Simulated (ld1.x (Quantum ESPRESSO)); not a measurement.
## PBE TM dataset for technetium, fully relativistic all-electron reference.

| Quantity | Value |
| --- | --- |
| Element | technetium (Tc) |
| Generator | ld1.x (Quantum ESPRESSO) 7.5 |
| Type | norm-conserving Troullier–Martins (Kleinman–Bylander form) |
| Functional | PBE |
| Relativity | fully relativistic |
| Frozen core | [Ar] 3d10 |
| Valence charge | 15 |
| Reference configuration | 4s2 4p6 4d5.5 5s1.5 5p0 |
| Partial waves | 4p (bound): rc 1.55 bohr; 4d (bound): rc 1.45 bohr; 4s (bound): rc 1.85 bohr |
| Local potential | the s channel |
| Core correction | none |

Open shells are filled in proportion to 2j + 1 (rel_dist='average').

Occupied shells without a wave of their own: 5s. They enter only through the test configuration that unscreens the potential.

(1) What does a ghost test show?

(2) Tests: 4s2 4p6 4d5 5s2 5p0; 4s2 4p6 4d5 5s1 5p0; 4s2 4p6 4d5 5s0 5p0; 4s1 4p6 4d5 5s2 5p0; 4s2 4p5 4d5 5s2 5p0; 4s2 4p6 4d3 5s0 5p0; 4s2 4p6 4d4 5s0 5p0. Which has the largest error in its energy relative to the reference configuration, and how large is it?

## Answers

(1) No extra level below or beside the all-electron valence levels (p1/2, p3/2, d3/2, d5/2, s, f tested).

(2) 4s2 4p6 4d3 5s0 5p0, with -9881 meV (all-electron minus pseudo) on +94.37 eV.

The run behind this took 2.2 s of wall time on one thread (processor not recorded).
